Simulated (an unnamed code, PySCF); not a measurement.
This PySCF input computes a r2SCAN/def2-TZVPD energy:

```python
from pyscf import gto, scf, dft

mol = gto.M(
    atom='''
    C     2.07304060   -0.33808112    0.25238807
    C     0.60253366   -0.33482711    0.08761830
    C    -0.39495890    0.52994390   -0.07614989
    F    -0.56437877    1.82894377   -0.17342072
    O    -1.48254278   -0.28832247   -0.14853914
    C    -0.48759414   -1.38738393    0.02906850
    H     2.37485513   -0.79060317    1.20145341
    H     2.45873052    0.68165878    0.23407819
    H     2.57045911   -0.89596726   -0.54631782
    H    -0.71143745   -1.92946816    0.94672183
    H    -0.51098341   -2.03744479   -0.84438590
    ''',
    basis='def2-tzvpd',
    charge=0,
    spin=0,
    verbose=4,
)

mf = dft.RKS(mol, xc='r2scan').density_fit(auxbasis='def2-universal-jkfit')
mf.grids.level = 4
mf.conv_tol = 1e-9
mf.max_cycle = 100
mf.max_memory = 1500
mf.kernel()
if not mf.converged:
    mf = mf.newton()
    mf.kernel(mf.make_rdm1())
mf.analyze()
```

Question: Write an input for the same energy in the unnamed code and say what it gives.

Answer: 
Unnamed-code input:
```yaml
crystal:
  periodic: [false, false, false]
  atoms:
    - {symbol: C, position_ang: [2.07304060, -0.33808112, 0.25238807]}
    - {symbol: C, position_ang: [0.60253366, -0.33482711, 0.08761830]}
    - {symbol: C, position_ang: [-0.39495890, 0.52994390, -0.07614989]}
    - {symbol: F, position_ang: [-0.56437877, 1.82894377, -0.17342072]}
    - {symbol: O, position_ang: [-1.48254278, -0.28832247, -0.14853914]}
    - {symbol: C, position_ang: [-0.48759414, -1.38738393, 0.02906850]}
    - {symbol: H, position_ang: [2.37485513, -0.79060317, 1.20145341]}
    - {symbol: H, position_ang: [2.45873052, 0.68165878, 0.23407819]}
    - {symbol: H, position_ang: [2.57045911, -0.89596726, -0.54631782]}
    - {symbol: H, position_ang: [-0.71143745, -1.92946816, 0.94672183]}
    - {symbol: H, position_ang: [-0.51098341, -2.03744479, -0.84438590]}
basis:
  gaussian:
    orbitals: def2-TZVPD
hamiltonian:
  xc: {name: r2SCAN}
output: {forces: true}
```
It gives -330.39574 Eh, and PySCF -330.39584 Eh, a difference of 0.10 mEh, from the treatment of integrals and grids.
